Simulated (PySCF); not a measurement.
F$_{3}$Hf, charge +1, singlet, at a GFN2-xTB geometry (such geometries of metal compounds can be far from the true shape) (the multiplicity is a formal guess) (core potentials on Hf).

The PySCF input:
```python
from pyscf import gto, scf, solvent

mol = gto.M(
    atom='''
Hf    0.028092    0.243893    0.076301
F     1.519951   -0.798632   -0.316784
F    -0.817354   -0.996902    1.177513
F    -0.927336   -0.155608   -1.471139
''',
    basis='def2-svp',
    ecp={'Hf': 'def2-svp'},
    charge=1,
    spin=0,
    verbose=4,
)

mf = scf.RHF(mol)
mf = mf.PCM()
mf.with_solvent.method = 'IEF-PCM'
mf.with_solvent.eps = 8.93
mf.with_solvent.vdw_scale = 1.4
mf.kernel()
```

### Question
Estimate the HOMO-LUMO gap that HF/def2-SVP, IEF-PCM(dichloromethane) (PySCF) returns for this input.

### Answer
17.22 eV

### Question
What is the computed HOMO energy (HF/def2-SVP, IEF-PCM(dichloromethane))?

### Answer
-18.96 eV

### Question
Predict the nuclear repulsion energy from HF/def2-SVP, IEF-PCM(dichloromethane).

### Answer
138.3156 Eh

### Question
Give the number of basis functions at the level HF/def2-SVP, IEF-PCM(dichloromethane).

### Answer
74

### Question
Predict the Mulliken (on the basis functions themselves) charges in atom order from HF/def2-SVP, IEF-PCM(dichloromethane).

### Answer
Hf1 2.31, F2 -0.44, F3 -0.44, F4 -0.44
